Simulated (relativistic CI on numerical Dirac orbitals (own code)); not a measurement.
# Ra⁶¹⁺: computed level list

Computed by Dirac-Coulomb-Breit CI, orbitals from a KLI potential per configuration, model QED, unscaled Slater integrals (own radial code, finite nucleus).

Configurations in the expansion (outside the closed core [Ne]): 3s2 3p6 3d9, 3s2 3p5 3d10, 3s 3p6 3d10, 3s2 3p6 3d8 4s, 3s2 3p6 3d8 4p, 3s2 3p4 3d10 4s, 3s2 3p6 3d8 4d, 3s2 3p4 3d10 4p, 3s2 3p5 3d9 4s, 3s2 3p6 3d8 4f, 3s2 3p4 3d10 4d, 3s2 3p5 3d9 4p, 3s 3p5 3d10 4s, 3s2 3p6 3d7 4s2, 3s 3p5 3d10 4p, 3s2 3p5 3d9 4d. Levels of other configurations are missing.

The lowest level is 3s2 3p6 3d9 2D_5/2, with 100 % of that term; Hund's rules for 3s2 3p6 3d9 give 2D with J = 5/2, in agreement.

```tsv
No.	Configuration	Term	J	E (eV)	%	jj configuration (%)
1	3s2 3p6 3d9	2D	5/2	0.00	100	3d5/2^5 (100)
2	3s2 3p6 3d9	2D	3/2	153.64	100	3d3/2^3 3d5/2^6 (100)
3	3s2 3p5 3d10	2P°	3/2	639.70	100	3p3/2^3 (100)
4	3s2 3p5 3d10	2P°	1/2	1379.59	100	3p1/2 3p3/2^4 (100)
5	3s 3p6 3d10	2S	1/2	1699.88	100	3s (100)
6	3d8(3F) 4s	4F	9/2	2482.01	85	3d5/2^4 4s (100)
7	3d8(3F) 4s	2F	7/2	2485.97	62	3d5/2^4 4s (100)
8	3d8(1D) 4s	2D	5/2	2494.59	48	3d5/2^4 4s (100)
9	3d8(1D) 4s	2D	3/2	2496.61	49	3d5/2^4 4s (100)
10	3d8(1S) 4s	2S	1/2	2521.33	54	3d5/2^4 4s (99)
11	3d8(3F) 4p	4D°	7/2	2613.19	46	3d5/2^4 4p1/2 (99)
12	3d8(3F) 4p	2G°	9/2	2615.03	41	3d5/2^4 4p1/2 (100)
13	3d8(1D) 4p	2P°	3/2	2625.24	30	3d5/2^4 4p1/2 (100)
14	3d8(1D) 4p	2F°	5/2	2626.21	39	3d5/2^4 4p1/2 (100)
15	3d8(3F) 4s	4F	7/2	2634.89	75	3d3/2^3 3d5/2^5 4s (100)
16	3d8(3F) 4s	4F	5/2	2636.00	63	3d3/2^3 3d5/2^5 4s (100)
17	3d8(3P) 4s	4P	5/2	2647.20	49	3d3/2^3 3d5/2^5 4s (100)
18	3d8(3P) 4s	4P	3/2	2648.26	30	3d3/2^3 3d5/2^5 4s (100)
19	3d8(1S) 4p	2P°	1/2	2651.69	64	3d5/2^4 4p1/2 (99)
20	3d8(1G) 4s	2G	9/2	2652.99	85	3d3/2^3 3d5/2^5 4s (100)
21	3d8(1G) 4s	2G	7/2	2654.00	83	3d3/2^3 3d5/2^5 4s (100)
22	3d8(3P) 4s	4P	3/2	2654.10	62	3d3/2^3 3d5/2^5 4s (100)
23	3d8(3P) 4s	2P	1/2	2656.70	67	3d3/2^3 3d5/2^5 4s (100)
24	3d8(3F) 4p	4G°	7/2	2765.98	55	3d3/2^3 3d5/2^5 4p1/2 (100)
25	3d8(3F) 4p	4F°	5/2	2767.00	39	3d3/2^3 3d5/2^5 4p1/2 (100)
26	3s2 3p6 3d8 4p	2D°	3/2	2777.91	25	3d3/2^3 3d5/2^5 4p1/2 (100)
27	3d8(3P) 4p	2D°	5/2	2779.79	27	3d3/2^3 3d5/2^5 4p1/2 (100)
28	3d8(3P) 4p	4P°	1/2	2783.36	53	3d3/2^3 3d5/2^5 4p1/2 (100)
29	3d8(1G) 4p	2H°	9/2	2783.47	63	3d3/2^3 3d5/2^5 4p1/2 (100)
30	3d8(1G) 4p	2F°	7/2	2786.55	54	3d3/2^3 3d5/2^5 4p1/2 (100)
```

Energies count from the lowest computed level; ° marks odd parity. Percentages are summed over parent terms; the parents shown are those of the largest component, closed shells are left out there. Filled j subshells are mostly left out of the jj labels.

The mean weight of the leading LS term, summed over parents, in these 30 levels is 62 %, and that of the leading jj configuration (from the same eigenvectors) 100 %, so jj coupling describes them better and the LS labels are nominal.

At this charge energies of transitions that change n are usually good to better than 1 %, and those within a shell (Δn = 0) to a few per cent.

LS names give the leading component of a level, which can be under half, so a name can repeat, a term be missing and a line seem to break the LS rules.

The run behind this took 0.61 s of wall time on one thread (processor not recorded).
